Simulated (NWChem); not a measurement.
```tsv
	SMILES	formula	geometry optimised at
A	FC1=C(F)CC1	C4H4F2	B3LYP/6-31G* (spherical d)
B	FC(F)C#CC	C4H4F2	B3LYP/6-31G* (spherical d)
C	CN1C=CC1	C4H7N	B3LYP/6-31G* (spherical d)
D	C=C/C=N/C	C4H7N	B3LYP/6-31G* (spherical d)
```

Question: Rank by dipole moment, lowest first, as NWChem gives it at Hartree-Fock/def2-TZVP. Flexible species stand in one conformer each, which need not be the lowest.

Answer: C (0.78 D), D (1.35 D), A (2.64 D), B (3.30 D)
